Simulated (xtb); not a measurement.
xtb input (GFN1-xTB):

```bash
xtb mol.xyz --gfn 1 --sp --chrg 1 --uhf 1
```
mol.xyz:
```
6

B     -1.14843013    -0.20711146    -0.57074051
H     -2.11309867    -0.00850657     0.29779315
H     -1.98906154     0.74003706    -0.22342433
H     -1.35046174    -0.84431374    -1.53393370
O      1.23993208     0.13546234     0.48961728
C      0.21255265     0.01077363     0.06605486
```

End of the output:

```
         :::::::::::::::::::::::::::::::::::::::::::::::::::::
         ::                     SUMMARY                     ::
         :::::::::::::::::::::::::::::::::::::::::::::::::::::
         :: total energy              -9.153451811395 Eh    ::
         :: gradient norm              0.047979807499 Eh/a0 ::
         :: HOMO-LUMO gap              2.581914106091 eV    ::
         ::.................................................::
         :: SCC energy                -9.280062032083 Eh    ::
         :: -> electrostatic           0.169713737767 Eh    ::
         :: repulsion energy           0.127662191707 Eh    ::
         :: dispersion energy         -0.001051971018 Eh    ::
         :: halogen bond corr.         0.000000000000 Eh    ::
         :: add. restraining           0.000000000000 Eh    ::
         :: total charge               1.000000000000 e     ::
         :::::::::::::::::::::::::::::::::::::::::::::::::::::

           -------------------------------------------------
          |                Property Printout                |
           -------------------------------------------------

    * Orbital Energies and Occupations

         #    Occupation            Energy/Eh            Energy/eV
      -------------------------------------------------------------
         1        2.0000           -1.1220855             -30.5335
         2        2.0000           -0.9538932             -25.9568
         3        2.0000           -0.9166459             -24.9432
         4        2.0000           -0.9161623             -24.9300
         5        2.0000           -0.8898651             -24.2145
         6        2.0000           -0.8241887             -22.4273
         7        2.0000           -0.7655074             -20.8305
         8        1.0000           -0.6605105             -17.9734 (HOMO)
         9                         -0.5656269             -15.3915 (LUMO)
        10                         -0.5109034             -13.9024
        11                         -0.3905041             -10.6262
        12                         -0.3748982             -10.2015
        13                         -0.3219073              -8.7595
        14                         -0.2378333              -6.4718
        15                         -0.1046736              -2.8483
        16                         -0.1005375              -2.7358
        17                          0.1415098               3.8507
Note: The following floating-point exceptions are signalling: IEEE_DENORMAL
normal termination of xtb
        18                          0.9405609              25.5940
      -------------------------------------------------------------
                  HL-Gap            0.0948836 Eh            2.5819 eV
             Fermi-level           -0.6630388 Eh          -18.0422 eV

  Mulliken/CM5 charges         n(s)   n(p)   n(d)
     1B     0.19365 -0.13140   0.898  1.908  0.000
     2H     0.19656  0.27353   0.803  0.000  0.000
     3H     0.19656  0.27353   0.803  0.000  0.000
     4H     0.06680  0.17437   0.933  0.000  0.000
     5O    -0.13808 -0.18386   1.706  4.432  0.000
     6C     0.48452  0.59383   1.153  2.363  0.000

Wiberg/Mayer (AO) data.
largest (>0.10) Wiberg bond orders for each atom

 ---------------------------------------------------------------------------
     #   Z sym  total        # sym  WBO       # sym  WBO       # sym  WBO
 ---------------------------------------------------------------------------
     1   5 B    3.138 --     6 C    1.207     4 H    0.937     2 H    0.435
                             3 H    0.435     5 O    0.124
     2   1 H    0.963 --     3 H    0.475     1 B    0.435
     3   1 H    0.963 --     2 H    0.475     1 B    0.435
     4   1 H    0.987 --     1 B    0.937
     5   8 O    2.521 --     6 C    2.336     1 B    0.124
     6   6 C    3.633 --     5 O    2.336     1 B    1.207
 ---------------------------------------------------------------------------

Topologies differ in total number of bonds
Writing topology from bond orders to xtbtopo.mol

 dipole moment from electron density (au)
     X       Y       Z
  -2.4067   0.2356  -0.2344  total (Debye):    6.175

           -------------------------------------------------
          | TOTAL ENERGY               -9.153451811395 Eh   |
          | GRADIENT NORM               0.047979807499 Eh/α |
          | HOMO-LUMO GAP               2.581914106091 eV   |
           -------------------------------------------------

------------------------------------------------------------------------
------------------------------------------------------------------------
 total:
 SCF:
```
